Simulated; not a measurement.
All numbers were calculated with an electronic-structure code.

A structure relaxed at PBE0-D4/def2-TZVP, charge 0, multiplicity 1:

```xyz
10

B     1.1320    1.3354   -0.6278
Si    0.4709   -0.3993    0.1163
C    -1.3141   -0.5096    0.6311
Cl    0.7420   -1.4682   -1.6576
H     2.2943    1.6115   -0.6185
H     0.3827    2.0625   -1.2112
H     1.3345   -1.0448    1.1401
H    -1.9658   -0.0960   -0.1410
H    -1.6030   -1.5468    0.8142
H    -1.4735    0.0554    1.5545
```

Task: Give its formula and SMILES.

Result: CH6BClSi, `B[SiH](C)Cl`.

Task: Summarise the bond lengths by kind.

Result: 1 × B–Si 2.000 Å; 2 × B–H 1.195 to 1.196 Å; 1 × C–Si 1.861 Å; 1 × Cl–Si 2.089 Å; 1 × H–Si 1.487 Å; 3 × C–H 1.092 to 1.094 Å.

Wall times of runs on this molecule (10 atoms): PBE0-D4/def2-TZVP relaxation, 86 s; PBE0-D4/def2-TZVP vibrational analysis, 2.7 min. They ran on 2 threads of Arm Neoverse V2. The hosts were shared, and the program was a development build.
